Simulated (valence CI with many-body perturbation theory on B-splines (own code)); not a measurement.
# Level structure of Sg91+

Calculated by configuration interaction combined with many-body perturbation theory (CI+MBPT): five valence electrons over a frozen Dirac-Fock core [Ne], radial functions for each j: 11 s, 11 p, 10 d, 8 f, 5 g, 2 h, with the one-electron correlation potential Σ1 (screened to all orders), the two-electron term Σ2, the three-electron term Σ3, Breit, model QED; selected single and double excitations, second order for the rest, scaled by the run's own slope (own B-spline code, finite nucleus).

The last digits are not significant, and no measured levels were compared; by estimate large intervals hold to a few tenths of a per cent, small ones and those within an open d or f shell to about a per cent. Among the levels kept, up to 3800 cm⁻¹ of a level comes from second order outside the variational space, and about a tenth of that is noise between levels of different J, which matters for small intervals.

Levels 1 to 45 of 178, with energies above the lowest level, (3s^2 3p1/2^2 3p3/2) J=3/2. "Leading %" is the weight of the configuration and term that name the level; weights of strongly mixed levels are sums over their largest components and can fall short. In the jj column 3d3/2^4 stands for four electrons in 3d with j = 3/2. Lifetimes count E1, E2, E3, M1 and M2 decay at the calculated energies, and are blank where another channel may lead or the interval is too uncertain; long ones can be off by a factor of two.

| No. | Configuration | Term | J | E (Ry) | Leading % | Second component | g | Lifetime | Leading jj |
| --- | --- | --- | --- | --- | --- | --- | --- | --- | --- |
| 1 | 3s2.3p3 | 2P° | 3/2 | 0.00 | 50 | 28 % 3s2.3p3 2D° | 1.308 |  | 3s^2 3p1/2^2 3p3/2 (100 %) |
| 2 | 3s2.3p2.3d | 2D | 3/2 | 27.03 | 44 | 32 % 3s2.3p2.3d 4F | 0.766 | 33.2 ps | 3s^2 3p1/2^2 3d3/2 (100 %) |
| 3 | 3s2.3p2.3d | 2D | 5/2 | 59.82 | 37 | 18 % 3s2.3p2.3d 4D | 1.174 | 456 fs | 3s^2 3p1/2^2 3d5/2 (100 %) |
| 4 | 3s2.3p3 | 4S° | 3/2 | 159.09 | 55 | 44 % 3s2.3p3 2D° | 1.440 | 11.6 ps | 3s^2 3p1/2 3p3/2^2 (100 %) |
| 5 | 3s2.3p3 | 2D° | 5/2 | 160.25 | 100 |  | 1.167 | 17.6 ps | 3s^2 3p1/2 3p3/2^2 (100 %) |
| 6 | 3s2.3p3 | 2P° | 1/2 | 162.14 | 100 |  | 0.620 | 18.5 ps | 3s^2 3p1/2 3p3/2^2 (100 %) |
| 7 | 3s.3p4 | 4P | 5/2 | 182.53 | 62 | 30 % 3s.3p4 2D | 1.411 | 111 fs | 3s 3p1/2^2 3p3/2^2 (92 %) |
| 8 | 3s2.3p2.3d | 4F | 3/2 | 184.73 | 24 | 20 % 3s2.3p2.3d 2P | 1.065 | 136 fs | 3s^2 3p1/2 3p3/2 3d3/2 (64 %) |
| 9 | 3s2.3p2.3d | 4F | 5/2 | 185.54 | 47 | 41 % 3s2.3p2.3d 2F | 0.957 | 12.0 ps | 3s^2 3p1/2 3p3/2 3d3/2 (97 %) |
| 10 | 3s2.3p2.3d | 4D | 1/2 | 185.68 | 40 | 26 % 3s.3p4 2S | 0.993 | 119 fs | 3s^2 3p1/2 3p3/2 3d3/2 (60 %) |
| 11 | 3s2.3p2.3d | 4D | 1/2 | 186.29 | 40 | 24 % 3s.3p4 2S | 1.125 | 289 fs | 3s^2 3p1/2 3p3/2 3d3/2 (63 %) |
| 12 | 3s2.3p2.3d | 2D | 3/2 | 186.44 | 23 | 22 % 3s2.3p2.3d 4D | 0.947 | 95.6 fs | 3s^2 3p1/2 3p3/2 3d3/2 (74 %) |
| 13 | 3s2.3p2.3d | 2G | 7/2 | 186.79 | 58 | 25 % 3s2.3p2.3d 2F | 0.984 | 77.8 ps | 3s^2 3p1/2 3p3/2 3d3/2 (100 %) |
| 14 | 3s2.3p2.3d | 2D | 5/2 | 190.85 | 37 | 24 % 3s2.3p2.3d 2F | 1.123 | 10.4 fs | 3s^2 3p1/2 3p3/2 3d3/2 (95 %) |
| 15 | 3s2.3p2.3d | 2P | 1/2 | 192.68 | 31 | 25 % 3s2.3p2.3d 4P | 1.666 | 6.86 fs | 3s^2 3p1/2 3p3/2 3d3/2 (77 %) |
| 16 | 3s2.3p2.3d | 2D | 3/2 | 193.28 | 22 | 21 % 3s.3p4 2P | 1.181 | 4.55 fs | 3s^2 3p1/2 3p3/2 3d3/2 (61 %) |
| 17 | 3s.3p3.3d | 4D° | 5/2 | 209.18 | 28 | 15 % 3s.3p3.3d 6D° | 1.210 | 2.50 ps | 3s 3p1/2^2 3p3/2 3d3/2 (97 %) |
| 18 | 3s.3p3.3d | 4D° | 3/2 | 209.36 | 29 | 18 % 3s.3p3.3d 6D° | 1.175 | 510 fs | 3s 3p1/2^2 3p3/2 3d3/2 (96 %) |
| 19 | 3s.3p3.3d | 4P° | 1/2 | 209.78 | 47 | 23 % 3s.3p3.3d 6D° | 2.210 | 2.44 ps | 3s 3p1/2^2 3p3/2 3d3/2 (99 %) |
| 20 | 3s.3p3.3d | 2F° | 7/2 | 210.53 | 28 | 21 % 3s.3p3.3d 4F° | 1.184 | 3.55 ps | 3s 3p1/2^2 3p3/2 3d3/2 (99 %) |
| 21 | 3s.3p3.3d | 2D° | 3/2 | 212.18 | 19 | 11 % 3s.3p3.3d 4D° | 1.012 | 94.2 fs | 3s 3p1/2^2 3p3/2 3d3/2 (79 %) |
| 22 | 3s2.3p.3d2 | 4G° | 5/2 | 212.27 | 32 | 24 % 3s2.3p.3d2 2F° | 0.788 | 192 fs | 3s^2 3p1/2 3d3/2^2 (64 %) |
| 23 | 3s.3p3.3d | 4D° | 1/2 | 213.71 | 36 | 25 % 3s.3p3.3d 2P° | 0.533 | 36.6 fs | 3s 3p1/2^2 3p3/2 3d3/2 (77 %) |
| 24 | 3s.3p3.3d | 2F° | 5/2 | 215.53 | 20 | 17 % 3s2.3p.3d2 4G° | 0.865 | 9.02 fs | 3s 3p1/2^2 3p3/2 3d3/2 (67 %) |
| 25 | 3s2.3p2.3d | 4D | 7/2 | 216.73 | 48 | 36 % 3s2.3p2.3d 4F | 1.287 | 17.7 ps | 3s^2 3p1/2 3p3/2 3d5/2 (100 %) |
| 26 | 3s2.3p2.3d | 2G | 9/2 | 218.05 | 66 | 34 % 3s2.3p2.3d 4F | 1.157 | 175 ps | 3s^2 3p1/2 3p3/2 3d5/2 (100 %) |
| 27 | 3s2.3p2.3d | 2P | 3/2 | 218.37 | 48 | 22 % 3s2.3p2.3d 4P | 1.297 | 542 fs | 3s^2 3p1/2 3p3/2 3d5/2 (100 %) |
| 28 | 3s2.3p2.3d | 2F | 5/2 | 218.78 | 41 | 24 % 3s2.3p2.3d 2D | 1.082 | 631 fs | 3s^2 3p1/2 3p3/2 3d5/2 (100 %) |
| 29 | 3s2.3p.3d2 | 2P° | 1/2 | 220.08 | 39 | 27 % 3s2.3p.3d2 4D° | 0.620 | 7.12 fs | 3s^2 3p1/2 3d3/2^2 (77 %) |
| 30 | 3s2.3p2.3d | 4P | 5/2 | 220.47 | 42 | 39 % 3s2.3p2.3d 2D | 1.282 | 228 fs | 3s^2 3p1/2 3p3/2 3d5/2 (99 %) |
| 31 | 3s2.3p.3d2 | 2D° | 3/2 | 220.84 | 33 | 24 % 3s2.3p.3d2 4F° | 0.805 | 4.64 fs | 3s^2 3p1/2 3d3/2^2 (76 %) |
| 32 | 3s2.3p2.3d | 2F | 7/2 | 220.97 | 70 | 17 % 3s2.3p2.3d 4F | 1.121 | 268 fs | 3s^2 3p1/2 3p3/2 3d5/2 (100 %) |
| 33 | 3s2.3p2.3d | 2D | 3/2 | 222.05 | 59 | 24 % 3s2.3p2.3d 2P | 0.923 | 378 fs | 3s^2 3p1/2 3p3/2 3d5/2 (100 %) |
| 34 | 3s2.3p2.3d | 2P | 1/2 | 222.30 | 54 | 39 % 3s2.3p2.3d 2S | 1.214 | 300 fs | 3s^2 3p1/2 3p3/2 3d5/2 (99 %) |
| 35 | 3s.3p2.3d2 | 4F | 3/2 | 237.08 | 44 | 22 % 3s.3p2.3d2 6G | 0.500 | 4.98 ps | 3s 3p1/2^2 3d3/2^2 (100 %) |
| 36 | 3s.3p2.3d2 | 4F | 5/2 | 238.32 | 22 | 11 % 3s.3p2.3d2 2F | 1.017 | 3.42 ps | 3s 3p1/2^2 3d3/2^2 (99 %) |
| 37 | 3s.3p3.3d | 4F° | 9/2 | 240.11 | 51 | 24 % 3s.3p3.3d 6D° | 1.308 | 9.29 ps | 3s 3p1/2^2 3p3/2 3d5/2 (99 %) |
| 38 | 3s.3p2.3d2 | 4P | 1/2 | 240.94 | 42 | 17 % 3s.3p2.3d2 2P | 2.060 | 4.19 ps | 3s 3p1/2^2 3d3/2^2 (99 %) |
| 39 | 3s.3p3.3d | 2D° | 5/2 | 242.27 | 29 | 21 % 3s.3p3.3d 4D° | 1.336 | 122 fs | 3s 3p1/2^2 3p3/2 3d5/2 (96 %) |
| 40 | 3s.3p3.3d | 4D° | 7/2 | 243.06 | 33 | 18 % 3s.3p3.3d 2F° | 1.254 | 284 fs | 3s 3p1/2^2 3p3/2 3d5/2 (94 %) |
| 41 | 3s.3p3.3d | 2D° | 3/2 | 243.62 | 35 | 15 % 3s.3p3.3d 4D° | 1.096 | 151 fs | 3s 3p1/2^2 3p3/2 3d5/2 (92 %) |
| 42 | 3s.3p3.3d | 2F° | 7/2 | 244.43 | 24 | 16 % 3s.3p3.3d 4D° | 1.142 | 43.6 fs | 3s 3p1/2^2 3p3/2 3d5/2 (75 %) |
| 43 | 3s2.3p.3d2 | 4F° | 5/2 | 245.41 | 26 | 16 % 3s2.3p.3d2 4D° | 1.075 | 289 fs | 3s^2 3p1/2 3d3/2 3d5/2 (76 %) |
| 44 | 3s2.3p.3d2 | 4G° | 7/2 | 245.55 | 44 | 14 % 3s2.3p.3d2 2G° | 1.023 | 190 fs | 3s^2 3p1/2 3d3/2 3d5/2 (89 %) |
| 45 | 3s.3p3.3d | 2P° | 1/2 | 246.13 | 32 | 18 % 3s.3p3.3d 4D° | 0.941 | 367 fs | 3s 3p1/2^2 3p3/2 3d5/2 (79 %) |

The ionisation energy to 3s2.3p2 3P_0 of the next ion comes out as 14191 eV (NIST: 14200 ± 300 eV (theoretical)). All 178 levels together are meant to be complete up to 421.86 Ry.

Run time: the run behind this took 2.5 min on one thread of Arm Neoverse V2. The host was shared with other jobs, which can slow a run.
